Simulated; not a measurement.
Correlation energies from several functionals, in hartree. Species: In21+ [Ar] 3d10; Fr [Rn] 7s1; Ge4+ [Ar] 3d10; Sb22+ [Ar] 3d10 4s1; Pd [Kr] 4d10. All-electron calculation, non-relativistic Kohn-Sham, PBE, spin-polarised, spherical densities, point nucleus. Program: a radial shooting solver on a logarithmic mesh with Libxc functionals. Every spin shell is full or empty, so the densities are truly spherical. Functionals are evaluated on that one density, not self-consistently.

| functional | In21+ | Fr | Ge4+ | Sb22+ | Pd |
|---|---|---|---|---|---|
| PW92 | -3.1856 | -9.0781 | -2.6717 | -3.2892 | -4.3417 |
| PZ | -3.1905 | -9.0887 | -2.6679 | -3.2935 | -4.3395 |
| Wigner | -1.5470 | -4.6666 | -1.5131 | -1.5737 | -2.4561 |
| PBE | -1.5793 | -5.3686 | -1.4087 | -1.6106 | -2.4143 |
| OP (B88) | -1.5161 | -4.6133 | -1.3753 | -1.5483 | -2.2471 |
| TPSS | -1.5825 | -5.3647 | -1.4116 | -1.6123 | -2.4162 |
| revTPSS | -1.5959 | -5.4103 | -1.4299 | -1.6257 | -2.4470 |
| B95 | -2.0840 | -6.6749 | -1.7066 | -2.1446 | -2.9222 |

Timing: 5 timed runs behind this needed 0.12 to 0.25 s of wall time each (median 0.13 s), on one thread (processor not recorded).
